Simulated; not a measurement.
Consider the formal exchange of groups at a B–Si bond: `C#CB[SiH2][SeH]` + `[ZnH2]` → `C#C[BH][ZnH]` + `[SiH3][SeH]`.

Computed with an electronic-structure code on PBE0-D4/def2-TZVP structures; ΔE is electronic, products minus reactants. CCSD(T)/CBS is the MP2 limit (def2-TZVPP, def2-QZVPP) plus CCSD(T) − MP2 in def2-TZVPP, frozen cores. DFT in def2-TZVPP. B3LYP here is the variant with VWN-RPA as its local correlation; programs differ in this. For Se outer-core shells are correlated without core-valence functions, which leaves a few kJ/mol of doubt a bond. Scalar relativity is left out up to krypton. Each species was taken in one conformer, which may not be the lowest. Close contacts that the SMILES don't draw, and that count in the energies: Se···B 2.28 Å in `C#CB[SiH2][SeH]`.

```
             level  ΔE (kcal/mol)  difference from CCSD(T)/CBS
            revPBE            2.5                          0.9
              BLYP           -1.8                         -3.4
             B3LYP           -2.0                         -3.6
           r2SCANh            3.1                          1.5
       HF/def2-SVP          -10.9                        -12.5
      MP2/def2-SVP            2.5                          0.9
     CCSD/def2-SVP           -1.2                         -2.8
SCS-MP2/def2-TZVPP            1.8                          0.2
   CCSD/def2-TZVPP            0.3                         -1.3
SCS-MP2/def2-QZVPP            1.2                         -0.4
       CCSD(T)/CBS            1.6                            0
```

Largest T1 diagnostic among the species: 0.016.

At CCSD(T), def2-SVP lies −1.2 kcal/mol from the extrapolated value and def2-TZVPP +0.9 kcal/mol. In def2-TZVPP, CCSD(T) changes the Hartree–Fock value by +13.4 kcal/mol (the triples alone add +2.1 kcal/mol) and MP2 changes it by +15.8 kcal/mol. Leaving LDA and LC-ωPBE aside and taking each functional with its dispersion term where it has one, the values, not all of them listed here, spread over 8.3 kcal/mol, from BHLYP-D4 to revPBE-D4. LDA lies +5.7 kcal/mol from PBE without D4.

CCSD(T)/CBS has its own doubt, a few kJ/mol and more with outer-core shells, so smaller differences from it don't rank the levels.

Wall times of runs on species here (3 to 10 atoms): revPBE-D4/def2-TZVPP single point (4 runs), 0.65 to 2.6 s each; PBE0-D4/def2-TZVPP single point (4 runs), 0.75 to 4.1 s each; LC-wPBE/def2-TZVPP single point (3 runs), 1.6 to 3.4 s each; CCSD(T)/def2-SVP single point (2 runs), 0.95 to 8.5 s each; PBE0-D4/def2-TZVP relaxation (4 runs), 3.4 to 45 s each; CCSD(T)/def2-TZVPP single point (2 runs), 10 s to 3.4 min each. They ran on 2 to 4 threads of Arm Neoverse V1 or Arm Neoverse V2 (where recorded). Some hosts were shared with other jobs. The program was a development build.
